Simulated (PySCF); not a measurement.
# EPR parameters of C8H7S

C₈H₇S (doublet state).
Cartesian coordinates in Å at the GFN2-xTB level; atoms count from 1:
```xyz
16
C8H7S angstrom
C      4.1139   -0.2168    0.3367
C      2.7960   -0.0461    0.2344
C      1.5688    0.0766    0.1671
C      0.1923    0.2277    0.1001
C     -0.2202    1.1983   -0.7250
S     -0.4698    2.4189   -1.6569
C     -0.6513   -0.6433    0.9088
C     -1.9800   -0.7156    0.8621
C     -2.8576    0.0808   -0.0405
H      4.7932    0.3889   -0.2360
H      4.5275   -0.9621    0.9928
H     -0.0955   -1.2724    1.5897
H     -2.4787   -1.4019    1.5326
H     -3.8104   -0.4204   -0.1930
H     -2.3786    0.2329   -1.0072
H     -3.0571    1.0635    0.3904
```

The hyperfine couplings belong to this conformer and change with its torsions.

The species is `[CH2]C#CC(=C=S)/C=C\C` [radical].

Level of theory: PySCF 2.14.0, UKS B3LYP, pcH-1 on C H S, non-relativistic, mean-field spin-orbit, GIAO. Isolated species at its GFN2-xTB geometry (one conformer only). Couplings are sensitive to structure, and on GFN2-xTB geometries they can be far from those on DFT ones. No stability test was run, so a lower SCF solution isn't excluded. ⟨S²⟩ is 0.784 where a pure state has 0.75.

* g1, g2, g3: 1.98318, 2.00196, 2.00436
* g_iso: 1.99650
* Form of g: close to axial: the two nearest values differ by 11 % of g3 − g1
* ⟨S²⟩: 0.7844 (exact 0.7500)
* α and β electrons: 36, 35

Isotropic coupling and dipolar principal values T1 to T3, in mT; ρ(0) is the spin density at the nucleus (MHz turned into mT with g_iso):

```json
{"atom": "C1", "isotope": "13C", "a_iso": "1.77", "of which spin–orbit": "0.00", "T1": "-1.70", "T2": "-1.67", "T3": "3.37", "Mulliken spin population": "0.62", "ρ(0) (bohr⁻³)": "0.0442"}
{"atom": "C2", "isotope": "13C", "a_iso": "-1.96", "of which spin–orbit": "0.00", "T1": "-0.68", "T2": "-0.03", "T3": "0.71", "Mulliken spin population": "-0.22", "ρ(0) (bohr⁻³)": "-0.0488"}
{"atom": "C3", "isotope": "13C", "a_iso": "1.52", "of which spin–orbit": "0.01", "T1": "-1.41", "T2": "-1.03", "T3": "2.44", "Mulliken spin population": "0.43", "ρ(0) (bohr⁻³)": "0.0377"}
{"atom": "C4", "isotope": "13C", "a_iso": "-1.06", "of which spin–orbit": "0.00", "T1": "-0.57", "T2": "0.25", "T3": "0.32", "Mulliken spin population": "-0.13", "ρ(0) (bohr⁻³)": "-0.0265"}
{"atom": "C5", "isotope": "13C", "a_iso": "1.07", "of which spin–orbit": "-0.04", "T1": "-0.90", "T2": "-0.80", "T3": "1.69", "Mulliken spin population": "0.24", "ρ(0) (bohr⁻³)": "0.0275"}
{"atom": "S6", "isotope": "33S", "a_iso": "-0.01", "of which spin–orbit": "-0.03", "T1": "-0.53", "T2": "-0.47", "T3": "1.00", "Mulliken spin population": "0.13", "ρ(0) (bohr⁻³)": "0.0016"}
{"atom": "C7", "isotope": "13C", "a_iso": "0.31", "of which spin–orbit": "0.00", "T1": "-0.09", "T2": "-0.05", "T3": "0.14", "Mulliken spin population": "0.04", "ρ(0) (bohr⁻³)": "0.0077"}
{"atom": "C8", "isotope": "13C", "a_iso": "-0.19", "of which spin–orbit": "0.00", "T1": "-0.32", "T2": "0.15", "T3": "0.17", "Mulliken spin population": "-0.06", "ρ(0) (bohr⁻³)": "-0.0046"}
{"atom": "C9", "isotope": "13C", "a_iso": "0.08", "of which spin–orbit": "0.00", "T1": "-0.01", "T2": "-0.01", "T3": "0.02", "Mulliken spin population": "0.00", "ρ(0) (bohr⁻³)": "0.0020"}
{"atom": "H10", "isotope": "1H", "a_iso": "-1.50", "of which spin–orbit": "0.00", "T1": "-0.78", "T2": "-0.02", "T3": "0.80", "Mulliken spin population": "-0.03", "ρ(0) (bohr⁻³)": "-0.0094"}
{"atom": "H11", "isotope": "1H", "a_iso": "-1.51", "of which spin–orbit": "0.00", "T1": "-0.79", "T2": "-0.02", "T3": "0.81", "Mulliken spin population": "-0.03", "ρ(0) (bohr⁻³)": "-0.0094"}
{"atom": "H12", "isotope": "1H", "a_iso": "-0.11", "of which spin–orbit": "0.00", "T1": "-0.05", "T2": "-0.03", "T3": "0.08", "Mulliken spin population": "0.00", "ρ(0) (bohr⁻³)": "-0.0007"}
{"atom": "H13", "isotope": "1H", "a_iso": "0.14", "of which spin–orbit": "0.00", "T1": "-0.05", "T2": "-0.02", "T3": "0.07", "Mulliken spin population": "0.00", "ρ(0) (bohr⁻³)": "0.0008"}
{"atom": "H14", "isotope": "1H", "a_iso": "-0.04", "of which spin–orbit": "0.00", "T1": "-0.02", "T2": "-0.01", "T3": "0.03", "Mulliken spin population": "0.00", "ρ(0) (bohr⁻³)": "-0.0002"}
{"atom": "H15", "isotope": "1H", "a_iso": "-0.10", "of which spin–orbit": "0.00", "T1": "-0.07", "T2": "-0.05", "T3": "0.12", "Mulliken spin population": "0.00", "ρ(0) (bohr⁻³)": "-0.0007"}
{"atom": "H16", "isotope": "1H", "a_iso": "-0.28", "of which spin–orbit": "0.00", "T1": "-0.04", "T2": "-0.03", "T3": "0.07", "Mulliken spin population": "0.00", "ρ(0) (bohr⁻³)": "-0.0018"}
```

The largest Mulliken spin populations are on C1 (+0.62), C3 (+0.43), C5 (+0.24) and C2 (-0.22). Three atoms exceed +0.15. The angles at C1 add up to 360.0°, so it is planar.

Axes: g1 points within 4° of the C4–C5 bond.

Under fast tumbling the dipolar parts average out, and these isotropic splittings remain: 1 × 1H (H11, I = 1/2, 2 lines) with 1.51 mT, 1 × 1H (H10, I = 1/2, 2 lines) with 1.50 mT, 3 × 1H (H14/H15/H16, I = 1/2, 4 lines) with 0.14 mT, 1 × 1H (H13, I = 1/2, 2 lines) with 0.14 mT and 1 × 1H (H12, I = 1/2, 2 lines) with 0.11 mT.

Means are taken over nuclei equivalent by connectivity, which assumes that they swap fast. H10 and H11 aren't averaged: C1 is flat or nearly so (angle sum 360°), and its turn about the short C1–C2 bond (1.33 Å) is taken as slow. The three 1H nuclei of mean -3.9 MHz run from -7.9 to -1.0 MHz in the frozen geometry.

The 13C coupling of C2 (-54.8 MHz) shows only in satellite lines or after enrichment, since that isotope makes up about 1.07 % of natural carbon.

Time: 2.8 min wall (grids of density and orbitals included); peak memory 1.0 GiB. Hardware: Arm Neoverse V1, one thread (shared host).
